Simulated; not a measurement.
Isolated molecules relaxed with PBE0-D4/def2-TZVP; ΔE leaves out vibrations. CCSD(T)/CBS adds triple-zeta CCSD(T) − MP2 to the extrapolated MP2 energy (def2 sets, frozen cores). This one scheme is used for every species. Functionals use def2-TZVPP. For As outer-core shells are correlated without core-valence functions, which leaves a few kJ/mol of doubt a bond. Scalar relativity is left out up to krypton. One conformer a species, not always the lowest.

Reaction (ligand exchange at the As–C bond): `[SiH3]C[AsH][SiH3]` + `C#CN` → `C#CN[AsH][SiH3]` + `C[SiH3]`

(1) Is it downhill or uphill in electronic energy at CCSD(T)/CBS, and by how much? (Best estimate.)

(2) What do these levels give: ωB97X-V, ωB97M-V, B2PLYP, PBE, HF/def2-TZVPP, HF/CBS(def2)? (Best estimate.)

Largest T1 diagnostic among the species: 0.013.

Results:

(1) Computed: Uphill: ΔE = +11.5 kJ/mol.

(2) The program gave: ωB97X-V 5.1, ωB97M-V 6.7, B2PLYP 2.1, PBE 3.2, HF/def2-TZVPP 0.6, HF/CBS(def2) 0.0 kJ/mol.

In def2-TZVPP, CCSD(T) changes the Hartree–Fock value by +8.9 kJ/mol (the triples alone add +0.4 kJ/mol) and MP2 changes it by +10.4 kJ/mol. From PBE to PBE0 (25 % exact exchange), in def2-TZVPP and without D4, ΔE moves by +4.0 kJ/mol.

Wall-clock times of runs on species here (6 to 13 atoms): B97M-V/def2-TZVPP single point (3 runs), 1.4 to 11 s each; CCSD(T)/def2-TZVPP single point (4 runs), 3.3 s to 6.6 min each. They ran on 2 to 4 threads of various AMD EPYC and Arm Neoverse processors (where recorded). Some hosts were shared, so the times are rough. The program was a development build.
